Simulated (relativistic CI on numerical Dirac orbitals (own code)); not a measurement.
**Hs7+: computed level list**

Method of calculation: Dirac-Coulomb-Breit CI, KLI orbitals optimised for each configuration, model QED, unscaled Slater integrals (own radial code, finite nucleus).

CI space (outside the closed core [Xe] 4f14 5d10 6s2): 5f14.6p6.6d, 5f14.6p6.7s, 5f14.6p6.6f, 5f14.6p6.7p, 5f14.6p5.6d2, 5f14.6p6.6g, 5f14.6p6.7d, 5f14.6p6.8s, 5f13.6p6.6d2, 5f14.6p6.8p, 5f14.6p6.5g, 5f14.6p5.6d.6f, 5f13.6p6.6d.7s, 5f14.6p6.7f, 5f14.6p6.9s, 5f14.6p5.6d.7s, 5f13.6p6.6d.5g, 5f14.6p6.9p, 5f14.6p5.6d.6g, 5f13.6p6.6d.7p, 5f14.6p5.6d.7p. Double excitations out of closed p, d and f shells are left out; levels of such configurations are missing from the list, as are those of other unlisted configurations, and high levels can miss mixing partners.

The lowest level is 5f14.6p6.6d 2D_3/2, with 100 % of that term; Hund's rules for 5f14.6p6.6d give 2D with J = 3/2, in agreement.

| No. | Configuration | Term | J | E (cm⁻¹) | % | Next component (%) | Landé g |
| --- | --- | --- | --- | --- | --- | --- | --- |
| 1 | 5f14.6p6.6d | 2D | 3/2 | 0 | 100 |  | 0.798 |
| 2 | 5f14.6p6.6d | 2D | 5/2 | 23306 | 100 |  | 1.200 |
| 3 | 5f14.6p6.7s | 2S | 1/2 | 78098 | 99 | 1 5f14.6p5.6d.7p 2S | 2.001 |
| 4 | 5f14.6p6.7p | 2P° | 1/2 | 164550 | 98 | 1 5f14.6p5.6d.7s 2P° | 0.665 |
| 5 | 5f14.6p6.7p | 2P° | 3/2 | 230449 | 99 |  | 1.334 |
| 6 | 5f14.6p6.6f | 2F° | 5/2 | 307968 | 88 | 10 5f14.6p5.6d2 2F° | 0.861 |
| 7 | 6p5.6d2(3F) | 4D° | 1/2 | 310975 | 90 | 8 2P° | 0.083 |
| 8 | 5f14.6p6.6f | 2F° | 7/2 | 311442 | 90 | 7 5f14.6p5.6d2 2F° | 1.139 |
| 9 | 6p5.6d2(3F) | 4D° | 3/2 | 311922 | 55 | 20 4F° | 1.040 |
| 10 | 6p5.6d2(3F) | 4F° | 5/2 | 319617 | 40 | 23 4D° | 1.075 |
| 11 | 6p5.6d2(3F) | 4G° | 7/2 | 326198 | 37 | 25 2G° | 1.042 |
| 12 | 6p5.6d2(3F) | 4D° | 5/2 | 330492 | 34 | 34 4P° | 1.338 |
| 13 | 6p5.6d2(3P) | 4P° | 3/2 | 336422 | 34 | 16 4D° | 1.509 |
| 14 | 6p5.6d2(3P) | 4D° | 7/2 | 338040 | 51 | 26 4F° | 1.301 |
| 15 | 6p5.6d2(3F) | 4G° | 9/2 | 338399 | 67 | 17 4F° | 1.191 |
| 16 | 6p5.6d2(3F) | 2F° | 5/2 | 341567 | 37 | 25 4P° | 1.165 |
| 17 | 6p5.6d2(1D) | 2D° | 3/2 | 342753 | 44 | 27 4D° | 1.026 |
| 18 | 5f14.6p6.7d | 2D | 3/2 | 343121 | 99 |  | 0.799 |
| 19 | 6p5.6d2(3F) | 4G° | 11/2 | 345258 | 62 | 33 2H° | 1.206 |
| 20 | 6p5.6d2(3F) | 2G° | 7/2 | 348597 | 33 | 28 2F° | 1.089 |
| 21 | 6p5.6d2(3P) | 4P° | 1/2 | 351606 | 27 | 26 2P° | 1.586 |
| 22 | 5f14.6p6.7d | 2D | 5/2 | 351878 | 99 |  | 1.200 |
| 23 | 6p5.6d2(3P) | 4D° | 7/2 | 355953 | 18 | 17 2G° | 1.155 |
| 24 | 6p5.6d2(1D) | 2D° | 5/2 | 357102 | 31 | 24 4D° | 1.209 |
| 25 | 5f13.6d2(3F) | 4P° | 3/2 | 358856 | 18 | 15 5f14.6p5.6d2 2D° | 1.241 |
| 26 | 5f13.6d2(3F) | 4D° | 5/2 | 359746 | 31 | 20 4F° | 1.183 |
| 27 | 6p5.6d2(3F) | 4F° | 9/2 | 360402 | 19 | 19 2G° | 1.101 |
| 28 | 5f13.6d2(3F) | 2I° | 11/2 | 360438 | 34 | 25 4I° | 1.025 |
| 29 | 6p5.6d2(3F) | 2F° | 7/2 | 360881 | 29 | 16 5f13.6p6.6d2 4F° | 1.141 |
| 30 | 5f14.6p6.8s | 2S | 1/2 | 361366 | 100 |  | 2.001 |
| 31 | 6p5.6d2(3F) | 2G° | 9/2 | 364043 | 23 | 21 4F° | 1.139 |
| 32 | 6p5.6d2(1G) | 2H° | 11/2 | 365727 | 57 | 24 4G° | 1.117 |
| 33 | 6p5.6d2(3P) | 2D° | 3/2 | 366491 | 20 | 19 4S° | 1.350 |
| 34 | 6p5.6d2(3P) | 2D° | 5/2 | 368135 | 42 | 22 4D° | 1.210 |
| 35 | 6p5.6d2(3P) | 2D° | 3/2 | 372643 | 30 | 29 5f13.6p6.6d2 2D° | 0.935 |
| 36 | 6p5.6d2(1D) | 2F° | 7/2 | 374530 | 47 | 29 4D° | 1.217 |
| 37 | 5f13.6d2(3F) | 2F° | 5/2 | 375694 | 36 | 31 5f14.6p5.6d2 2F° | 0.940 |
| 38 | 6p5.6d2(1D) | 2P° | 1/2 | 376090 | 48 | 13 2S° | 1.276 |
| 39 | 6p5.6d2(1G) | 2G° | 9/2 | 376867 | 52 | 22 2H° | 1.104 |
| 40 | 5f13.6d2(3F) | 4D° | 7/2 | 379601 | 45 | 18 2G° | 1.218 |
| 41 | 5f13.6d2(3P) | 4F° | 9/2 | 379621 | 49 | 15 4G° | 1.247 |
| 42 | 5f13.6d2(3F) | 4I° | 13/2 | 380684 | 65 | 22 2I° | 1.115 |
| 43 | 5f13.6d2(3F) | 4S° | 3/2 | 381155 | 26 | 20 2D° | 1.293 |
| 44 | 5f13.6d2(3P) | 4F° | 7/2 | 381891 | 29 | 18 2F° | 1.073 |
| 45 | 5f13.6d2(1G) | 2P° | 1/2 | 382166 | 39 | 15 4P° | 1.225 |

Energies count from the lowest computed level; ° marks odd parity. Percentages are summed over parent terms; the parents shown are those of the largest component, closed shells are left out there.

The mean weight of the leading LS term, summed over parents, in these 45 levels is 53 %, and that of the leading jj configuration (from the same eigenvectors) 74 %, so jj coupling describes them better and the LS labels are nominal.

At this charge configurations can still be misplaced by up to about 7 % of their energy. Levels and lines within the n = 5 or 6 shells can be off by up to 10 % or somewhat more, and those that change n by about 2 %, since core polarisation is missing. Levels that differ in their count of f electrons can be misplaced by several ten thousand cm⁻¹, since the correlation energy of f electrons is missing or only estimated; rates across such gaps can be off by orders of magnitude.

LS names give the leading component of a level, which can be under half, so a name can repeat, a term be missing and a line seem to break the LS rules.

The calculation behind this took 5.2 s of wall time on one thread of Arm Neoverse N1. The host was shared with other jobs, which can slow a run.
